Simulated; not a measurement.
Isomers of C$_{3}$H$_{6}$SeSi, relaxed with PBE0-D4/def2-TZVP; electronic energies, one conformer each and not always the lowest. Functionals use def2-TZVPP; CBS adds triple-zeta CCSD(T) − MP2 to the MP2 limit of def2-TZVPP and def2-QZVPP.

Outer-core shells of Se are correlated without core-valence functions. Scalar relativity is left out up to krypton. Spin–orbit coupling is left out.

Q: Order them by energy at frozen-core CCSD(T)/CBS, lowest first. (Best estimate.)
A. `[Se]=C1C[SiH2]C1`
B. `[SiH3]/C=C1\C[Se]1`
C. `CC1=C([SiH3])[Se]1`

A: A (0.0 kJ/mol), B (49.1 kJ/mol), C (84.1 kJ/mol).

Q: How do B3LYP-D4, HF/CBS(def2), MP2/CBS(def2), PBE-D4 place them (kJ/mol, against `[Se]=C1C[SiH2]C1`)? (Estimate.)

A: Computed: 
| isomer | B3LYP-D4 | HF/CBS(def2) | MP2/CBS(def2) | PBE-D4 |
| --- | --- | --- | --- | --- |
| `[SiH3]/C=C1\C[Se]1` | 37.8 | 36.0 | 50.1 | 45.7 |
| `CC1=C([SiH3])[Se]1` | 73.1 | 60.8 | 82.2 | 88.5 |

B3LYP here is the variant with VWN-RPA as its local correlation; programs differ in this.

Wall-clock times of runs on species here (11 atoms): PBE-D4/def2-TZVPP single point (3 runs), 1.3 to 3.8 s each; CCSD(T)/def2-TZVPP single point (3 runs), 82 s to 5.3 min each. They ran on 4 threads of various AMD EPYC, Arm Neoverse and Intel Xeon processors. The hosts were shared, and the program was a development build.
